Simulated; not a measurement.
The same group exchange along the group O, S, Se, Te.

Calculated with an electronic-structure code (gas phase, PBE0-D4/def2-TZVP geometries, no zero-point term in ΔE). CBS: MP2 limit from def2 TZ/QZ plus the TZ coupled-cluster correction, frozen cores. DFT in def2-TZVPP. B3LYP here is the variant with VWN-RPA as its local correlation; programs differ in this. def2 core potentials past Kr. For Se, Te outer-core shells are correlated without core-valence functions, which leaves a few kJ/mol of doubt a bond. Scalar relativity is left out up to krypton. One conformer a species, not always the lowest.

| reaction | B3LYP-D4 (kcal/mol) | B2PLYP (kcal/mol) | MP2/CBS(def2) (kcal/mol) | ωB97M-V (kcal/mol) |
| --- | --- | --- | --- | --- |
| `CCOC` + `CN1BC1` → `CCN1BC1` + `COC` | 1.2 | 1.3 | 0.9 | 1.3 |
| `CCSC` + `CN1BC1` → `CCN1BC1` + `CSC` | -1.3 | -1.5 | -1.3 | -1.5 |
| `CC[Se]C` + `CN1BC1` → `CCN1BC1` + `C[Se]C` | -1.7 | -1.8 | -1.5 | -2.0 |
| `CC[Te]C` + `CN1BC1` → `CCN1BC1` + `C[Te]C` | -2.5 | -2.6 | -2.1 | -2.9 |

(1) Give the CCSD(T)/CBS values in the same order. (Best estimate.)

Largest T1 diagnostic: 0.013, for `CN1BC1`.

Answers

(1) The program gave: 1.1, -1.4, -1.6, -2.4 kcal/mol.

Wall-clock times of runs on species here (9 to 13 atoms): PBE0-D4/def2-TZVPP single point (10 runs), 1.1 to 6 s each; PBE0-D4/def2-TZVP vibrational analysis (9 runs), 36 s to 5.2 min each. They ran on 2 to 4 threads of various Arm Neoverse and Intel Xeon processors (where recorded). Some hosts were shared, so the times are rough. The program was a development build.
